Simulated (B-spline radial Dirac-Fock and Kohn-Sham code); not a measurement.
**X-ray scattering factor of At⁻**

System: At⁻, [Xe] 4f14 5d10 6s2 6p6.

Input file task.json (cfg lists n, l and occupation; rrms is the nuclear radius in fm):

```json
{"items": [{
  "Z": 85,
  "q": -1,
  "cfg": [[1, 0, 2], [2, 0, 2], [2, 1, 6], [3, 0, 2], [3, 1, 6], [3, 2, 10], [4, 0, 2], [4, 1, 6], [4, 2, 10], [4, 3, 14], [5, 0, 2], [5, 1, 6], [5, 2, 10], [6, 0, 2], [6, 1, 6]],
  "A": 210,
  "rrms": 5.5391,
  "do": ["scatter"],
  "s": [0.0, 0.08, 0.1, 0.12, 0.14, 0.18, 0.22, 0.26, 0.32, 0.39, 0.48, 0.59, 0.72, 0.87, 1.07, 1.3, 1.59, 1.94, 2.37, 2.9, 3.54, 4.32, 5.28],
  "pz": [0, 0.1, 0.2, 0.3, 0.4, 0.5, 0.6, 0.8, 1.0, 1.2, 1.4, 1.6, 1.8, 2.0, 2.5, 3.0, 4.0, 5.0, 7.0, 10.0, 15.0, 20.0, 30.0, 40.0, 60.0, 100.0],
  "hv_scatter": [1000, 5000, 10000, 20000, 30000, 50000, 100000, 200000]
}]}
```

Run with: `python xray_run.py task.json out`

Model: configuration-average Dirac-Fock orbitals. Program: a radial B-spline solver. f₀ is the Fourier transform of the spherical electron density, S the Waller-Hartree incoherent function, and s = sin θ/λ. The electron scattering factor follows from the Mott-Bethe formula f_e = 0.023934 Å⁻¹·(Z − f₀)/s².

```tsv
s (Å⁻¹)	f₀	S	f_e (Å)
0	86.000	0.000	–
0.08	82.157	3.935	10.630
0.1	80.437	5.327	10.920
0.12	78.625	6.687	10.596
0.14	76.787	8.025	10.029
0.18	73.194	10.660	8.721
0.22	69.815	13.168	7.509
0.26	66.663	15.438	6.492
0.32	62.293	18.401	5.307
0.39	57.619	21.478	4.309
0.48	52.198	25.214	3.407
0.59	46.470	29.532	2.649
0.72	40.889	34.176	2.037
0.87	35.675	38.758	1.560
1.07	30.024	43.599	1.149
1.3	24.794	48.066	0.853
1.59	19.959	52.882	0.616
1.94	16.360	57.908	0.437
2.37	13.825	63.013	0.303
2.9	11.507	67.642	0.209
3.54	8.974	71.423	0.145
4.32	6.700	74.592	0.100
5.28	5.226	77.340	0.068
```

f₀ starts at the number of electrons, 86, and has fallen to half at s ≈ 0.67 Å⁻¹. The sum of ⟨r²⟩ over the electrons is 95.95 bohr². For an ion f_e diverges as s goes to zero, because of the net charge.

Values without a named source are computed, but for edge energies of neutral atoms, which are taken from tables.
